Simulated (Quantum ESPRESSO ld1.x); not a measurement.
Species: Fm XL. Configuration: [Kr] 4d10 4f14 5s1.

Calculated with ld1.x of Quantum ESPRESSO 7.5: Dirac Kohn-Sham, PBEsol, spin-unpolarised, spherical densities, point nucleus.

Energy parts (eV):
total: -928864
kinetic: 1209425
electron-nucleus: -2377822
Hartree: 253110
exchange-correlation: -13577

Orbitals (lengths in bohr, moments of r in powers of bohr; r(90%) holds 90 % of the orbital's charge):
\begin{tabular}{lrrrr}
orbital & occ. & eigenvalue (eV) & r(90%) & small-component weight \\ \hline
1s1/2 & 2 & -143907 & 0.0224 & 1.56e-01 \\
2s1/2 & 2 & -28858.6 & 0.0787 & 3.74e-02 \\
2p1/2 & 2 & -27935.0 & 0.0676 & 3.75e-02 \\
2p3/2 & 4 & -22075.1 & 0.0828 & 3.05e-02 \\
3s1/2 & 2 & -8442.13 & 0.191 & 1.30e-02 \\
3p1/2 & 2 & -8026.39 & 0.183 & 1.30e-02 \\
3p3/2 & 4 & -6640.22 & 0.211 & 1.09e-02 \\
3d3/2 & 4 & -6012.72 & 0.188 & 1.08e-02 \\
3d5/2 & 6 & -5745.99 & 0.195 & 1.03e-02 \\
4s1/2 & 2 & -3168.71 & 0.394 & 4.99e-03 \\
4p1/2 & 2 & -2977.07 & 0.394 & 4.89e-03 \\
4p3/2 & 4 & -2589.37 & 0.444 & 4.12e-03 \\
4d3/2 & 4 & -2294.26 & 0.443 & 3.92e-03 \\
4d5/2 & 6 & -2224.01 & 0.456 & 3.74e-03 \\
4f5/2 & 6 & -1837.83 & 0.439 & 3.42e-03 \\
4f7/2 & 8 & -1817.58 & 0.445 & 3.35e-03 \\
5s1/2 & 1 & -1587.24 & 0.721 & 2.14e-03 \\
\end{tabular}

The highest occupied level is 5s1/2 at -1587.2 eV. For comparison, the ionisation energy in NIST's Atomic Spectra Database is 1600 eV (theoretical). In exact Kohn-Sham theory the highest level is minus the ionisation energy, but local and semilocal functionals leave it too shallow, through self-interaction and a potential that decays too fast; potentials with the right tail come closer. The density falls to 0.001 e/bohr^3 at r = 1.09 bohr.

Beside tabulated values, note that spin-unpolarised runs miss the spin-polarisation part of the exchange energy of open shells.

Timing: the calculation behind this took 0.72 s of wall time on one thread (processor not recorded).
